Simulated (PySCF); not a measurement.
Gas-phase reaction: 3 CH₃GeH₃ + C₆H₅OH (phenol) ⇌ 3 GeH₃ + 3 C₃H₅ (allyl) + O

Computed with PySCF (xtb for GFN2) and rigid-rotor harmonic-oscillator thermochemistry at 1 bar. S°(298 K) at PBE0/def2-TZVP differs from the NASA 1993 table for C₃H₅ (allyl) (-17 J/mol/K); whether the harmonic model or the table's entry is off was not settled. † marks an energy on the PBE0/def2-TZVP geometry and frequencies; other levels use their own. MP2 freezes the core. 6-31G* has spherical d functions here. Open shells (unrestricted): GeH₃ (multiplicity 2), C₃H₅ (allyl) (multiplicity 2), O (multiplicity 3, electronic degeneracy 9); the rest are closed-shell singlets. GFN2 has no spin-polarisation term. Spin-orbit splitting is ignored; it lowers the true energy and changes the entropy of O. Ge: all electrons, no relativistic terms. GeH₃: computed as isolated molecules; such fragments, hydroxides, amides, oligomers or adducts are transient or little studied in the gas. MP2 isn't extrapolated to the basis-set limit; its ΔH°(298 K) is 1480.9 kJ in def2-SVP and 1562.7 kJ in def2-TZVPP. The harmonic model lacks anharmonicity and excited electronic states, which grow with temperature; levels with a mode under 35 cm⁻¹ are left out. Internal rotation in CH₃GeH₃, C₆H₅OH (phenol) is treated as a harmonic vibration of one conformer, which makes the entropy rough. Warning, spin contamination: C₃H₅ (allyl) (HF/6-31G*, MP2/def2-SVP†, MP2/def2-TZVPP†).

ΔH° and ΔS° at 298 K: BLYP/def2-TZVP† 1279 kJ, 504 J/K; GFN2-xTB 1856 kJ, 502 J/K; HF/6-31G* 783 kJ, 510 J/K; MP2/def2-SVP† 1481 kJ, 504 J/K; MP2/def2-TZVPP† 1563 kJ, 504 J/K; PBE0/def2-SVP† 1383 kJ, 504 J/K.

With the heat capacities included, give log10 K (1 bar) at 600, 800, 1200, 1600, 1800 K from BLYP/def2-TZVP†, GFN2-xTB, HF/6-31G*, MP2/def2-SVP†, MP2/def2-TZVPP†, PBE0/def2-SVP†.


```json
[
 {"T (K)": "600", "BLYP/def2-TZVP†": "-84.9", "GFN2-xTB": "-135.2", "HF/6-31G*": "-41.3", "MP2/def2-SVP†": "-102.5", "MP2/def2-TZVPP†": "-109.6", "PBE0/def2-SVP†": "-93.9"},
 {"T (K)": "800", "BLYP/def2-TZVP†": "-57.1", "GFN2-xTB": "-94.8", "HF/6-31G*": "-24.1", "MP2/def2-SVP†": "-70.2", "MP2/def2-TZVPP†": "-75.6", "PBE0/def2-SVP†": "-63.8"},
 {"T (K)": "1200", "BLYP/def2-TZVP†": "-29.3", "GFN2-xTB": "-54.4", "HF/6-31G*": "-7.1", "MP2/def2-SVP†": "-38.1", "MP2/def2-TZVPP†": "-41.7", "PBE0/def2-SVP†": "-33.8"},
 {"T (K)": "1600", "BLYP/def2-TZVP†": "-15.6", "GFN2-xTB": "-34.3", "HF/6-31G*": "1.4", "MP2/def2-SVP†": "-22.1", "MP2/def2-TZVPP†": "-24.8", "PBE0/def2-SVP†": "-18.9"},
 {"T (K)": "1800", "BLYP/def2-TZVP†": "-11.0", "GFN2-xTB": "-27.7", "HF/6-31G*": "4.1", "MP2/def2-SVP†": "-16.9", "MP2/def2-TZVPP†": "-19.2", "PBE0/def2-SVP†": "-14.0"}
]
```
